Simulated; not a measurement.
`C[O][Ga]([OH])[O]C` + NH₃ → `C[O][Ga]([NH2])[OH]` + CH₃OH  (ligand exchange at a Ga–O bond)

Calculated with an electronic-structure code (gas phase, PBE0-D4/def2-TZVP geometries, no zero-point term in ΔE). CBS: MP2 limit from def2 TZ/QZ plus the TZ coupled-cluster correction, frozen cores. This one scheme is used for every species. Functionals use def2-TZVPP. For Ga outer-core shells are correlated without core-valence functions, which leaves a few kJ/mol of doubt a bond. Scalar relativity is left out up to krypton. One conformer a species, not always the lowest.

Is it downhill or uphill in electronic energy at CCSD(T)/CBS, and by how much? (Best estimate.)

The calculation gave: Uphill: ΔE = +3.6 kcal/mol.

What do these levels give: r2SCAN-D4, ωB97X-V, r2SCAN, MP2/def2-TZVPP, SCS-MP2/def2-TZVPP, SCS-MP2/def2-QZVPP? (Estimate.)

The program gave: r2SCAN-D4 4.7, ωB97X-V 4.2, r2SCAN 4.6, MP2/def2-TZVPP 4.8, SCS-MP2/def2-TZVPP 4.9, SCS-MP2/def2-QZVPP 4.3 kcal/mol.

Largest T1 diagnostic among the species: 0.014.

Wall-clock times of runs on species here: CCSD(T)/def2-QZVPP single point (2 runs), 10 to 87 s each. They ran on 2 threads of AMD EPYC 7R13 (where recorded). Some shared hosts; development build.
